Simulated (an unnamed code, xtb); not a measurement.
One start, two levels: Si(Me)3(OH) (intended: SMILES C[Si](C)(C)O), positions of C3 and O5 exchanged.

```xyz
15

C     -1.5710    -0.8022    -0.4143
Si    -0.0041     0.0229     0.2994
C     -0.1491     0.2309     1.9216
C      0.2740     1.6958    -0.5748
O      1.5103    -1.1082     0.1330
H     -1.4672    -1.0100    -1.4736
H     -2.4487    -0.1724    -0.2918
H     -1.7744    -1.7450     0.0851
H      2.3939    -0.6440     0.5599
H      1.7238    -1.3341    -0.9071
H      1.3522    -2.0489     0.6504
H      0.4370     1.5676    -1.6399
H     -0.5788     2.3580    -0.4566
H      1.1435     2.2078    -0.1712
H     -0.8412     0.7819     2.2799
```
Charge 0, spin multiplicity 1.

With GFN2-xTB in xtb the first stationary point (minimum of the loosely bound pieces) lies 944.7 kJ/mol below the start; it ends as a complex of C3H8Si + H2O (closest contact Si2···O5 2.7 Å), SMILES C=[Si](C)C.O; point group Cs.

What does PBE0/def2-TZVP, restricted in the unnamed code give from the same start?

The same connectivity: the first stationary point (minimum of the loosely bound pieces) lies 925.2 kJ/mol below the start; it ends as a complex of C3H8Si + H2O (closest contact C3···H11 2.4 Å), SMILES C=[Si](C)C.O; point group C1.
Bond lengths (Å): C1–Si2 1.857, C1–H6 1.093, C1–H7 1.093, C1–H8 1.091, Si2–C3 1.705, Si2–C4 1.859, C3–H9 1.085, C3–H15 1.085, C4–H12 1.093, C4–H13 1.093, C4–H14 1.091, O5–H10 0.960, O5–H11 0.972; angles (°): Si2–C1–H6 109.8, Si2–C1–H7 111.4, Si2–C1–H8 110.5, H6–C1–H7 107.9, H6–C1–H8 108.4, H7–C1–H8 108.7, C1–Si2–C3 122.7, C1–Si2–C4 114.7, C3–Si2–C4 122.5, Si2–C3–H9 122.3, Si2–C3–H15 122.2, H9–C3–H15 115.3, Si2–C4–H12 110.2, Si2–C4–H13 111.1 (the first ones only); closest contact between the pieces: C3···H11 2.40. Distances between the pieces and their soft modes are only loosely converged.
PBE0: Another start of this set ends 301.0 kJ/mol lower at this level (the intended structure, SMILES C[Si](C)(C)O; Cs). Bonds are judged by distance (1.2 times the sum of covalent radii, 1.32 for bridging hydrogen, 1.5 where pieces are held stiffly; atoms across a flat four-ring of two O, N, S or halogen bridges, and doubly bridged s-block atoms, are not joined).
